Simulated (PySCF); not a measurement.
TiMe2Cl2, C₂H₆Cl₂Ti (singlet state).
Bonds: Ti1–C2, Ti1–C6, Ti1–Cl10, Ti1–Cl11. Hydrogens: H3, H4, H5 on C2; H7, H8, H9 on C6.

Computed with PBE0-D3(BJ)/def2-SVP geometry optimisation, gas phase (PySCF).

(1) How far are the bound atoms from Ti1?

(2) List the angles at Ti1.

(3) What is the shape at Ti1?

(4) What are the other bond lengths?

(5) What are the rotational constants (commonest isotopes, rigid rotor)?

Results:

(1) 4 atoms: C6 2.023 Å, C2 2.026 Å, Cl11 2.185 Å, Cl10 2.190 Å. The nearest atom not counted as bound is H8, at 2.59 Å (others tie with it).

(2) 
```csv
angle,degrees,distance of the outer atoms (Å)
Cl10–Ti1–Cl11,120.4,3.80
C2–Ti1–Cl11,108.5,3.42
C6–Ti1–Cl10,108.4,3.42
C2–Ti1–Cl10,108.3,3.42
C6–Ti1–Cl11,106.8,3.38
C2–Ti1–C6,102.9,3.17
```

(3) Distorted tetrahedral: angles from 102.9° to 120.4°; τ4 = (360° − α − β)/141° = 0.93 with α and β the two widest (0 for a square, 1 for a tetrahedron).

(4) C2–H3 and 5 like bonds 1.103 Å.

(5) A = 2414, B = 1497, C = 1322 MHz: an asymmetric top.

Point group: near C2v, missed by 0.18 Å at most; the miss may be what the optimiser left on a soft mode (C2 holds within 0.08 Å). Charge 0, singlet. No frequency check.

The PBE0-D3(BJ)/def2-SVP geometry optimisation behind this (11 atoms in its input) took 90 s (wall time) on one thread of Arm Neoverse N1, with a peak memory of 0.51 GiB. The host was shared with other jobs.
